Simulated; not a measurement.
Ti+, 21 electrons, occupied as [Ne] 3s2 3p5.75 3d2 4s1 4f0.25 (fractional occupations, a model configuration).

All-electron calculation, scalar-relativistic Kohn-Sham, AM05, spin-polarised, spherical densities, finite nucleus; open shells are filled with parallel spins first; Fermi nuclear charge, rms radius 3.5921 fm. Program: a radial shooting solver on a logarithmic mesh with Libxc functionals.

Energy parts (eV):
total: -23163.593
kinetic: 23349.302
electron-nucleus: -54908.832
Hartree: 9483.695
exchange-correlation: -1087.757

Orbitals (lengths in bohr, moments of r in powers of bohr; r(max) is where P^2 peaks):
[
 {"orbital": "1s up", "occ.": "1", "eigenvalue (eV)": "-4868.323", "<r^4>": "0.0001098", "<1/r>": "21.77", "r(max)": "0.04563", "<r^2>": "0.006533"},
 {"orbital": "1s down", "occ.": "1", "eigenvalue (eV)": "-4868.191", "<r^4>": "0.0001098", "<1/r>": "21.77", "r(max)": "0.04563", "<r^2>": "0.006533"},
 {"orbital": "2s up", "occ.": "1", "eigenvalue (eV)": "-546.6821", "<r^4>": "0.02773", "<1/r>": "4.537", "r(max)": "0.2694", "<r^2>": "0.1254"},
 {"orbital": "2s down", "occ.": "1", "eigenvalue (eV)": "-545.9147", "<r^4>": "0.02758", "<1/r>": "4.542", "r(max)": "0.2693", "<r^2>": "0.1251"},
 {"orbital": "2p up", "occ.": "3", "eigenvalue (eV)": "-454.7615", "<r^4>": "0.02233", "<1/r>": "4.445", "r(max)": "0.2196", "<r^2>": "0.1040"},
 {"orbital": "2p down", "occ.": "3", "eigenvalue (eV)": "-454.1095", "<r^4>": "0.02217", "<1/r>": "4.449", "r(max)": "0.2195", "<r^2>": "0.1037"},
 {"orbital": "3s up", "occ.": "1", "eigenvalue (eV)": "-73.6243", "<r^4>": "2.197", "<1/r>": "1.401", "r(max)": "0.8687", "<r^2>": "1.165"},
 {"orbital": "3s down", "occ.": "1", "eigenvalue (eV)": "-71.3275", "<r^4>": "2.196", "<1/r>": "1.399", "r(max)": "0.8694", "<r^2>": "1.165"},
 {"orbital": "3p up", "occ.": "3", "eigenvalue (eV)": "-49.9470", "<r^4>": "3.288", "<1/r>": "1.272", "r(max)": "0.8996", "<r^2>": "1.372"},
 {"orbital": "3p down", "occ.": "2.75", "eigenvalue (eV)": "-47.6466", "<r^4>": "3.282", "<1/r>": "1.270", "r(max)": "0.9006", "<r^2>": "1.371"},
 {"orbital": "3d up", "occ.": "2", "eigenvalue (eV)": "-14.9292", "<r^4>": "16.81", "<1/r>": "0.9282", "r(max)": "0.9612", "<r^2>": "2.646"},
 {"orbital": "3d down", "occ.": "0", "eigenvalue (eV)": "-12.6002", "<r^4>": "19.04", "<1/r>": "0.9233", "r(max)": "0.9648", "<r^2>": "2.742"},
 {"orbital": "4s up", "occ.": "1", "eigenvalue (eV)": "-12.4180", "<r^4>": "160.3", "<1/r>": "0.4351", "r(max)": "2.643", "<r^2>": "10.24"},
 {"orbital": "4f up", "occ.": "0.25", "eigenvalue (eV)": "-1.7851", "<r^4>": "30620", "<1/r>": "0.09663", "r(max)": "10.87", "<r^2>": "147.7"}
]

The highest occupied level is 4f up at -1.785 eV. The configuration is held as typed, so some empty levels lie below it. The spin density at the nucleus is 4.696 e/bohr^3 (1s -0.051, 2s -0.663, 3s 0.257, 4s 5.154). Spin moment in Bohr magnetons: 3.5. Summed over all electrons, <r^2> = 63.56 bohr^2, which gives a Langevin (diamagnetic) susceptibility term of -50.3 x 10^-6 cm^3/mol. The electron density at the nucleus is 8500 e/bohr^3 (large components only).

The calculation behind this took 0.22 s of wall time on one thread of Arm Neoverse V2. The host was shared with other jobs, which can slow a run.
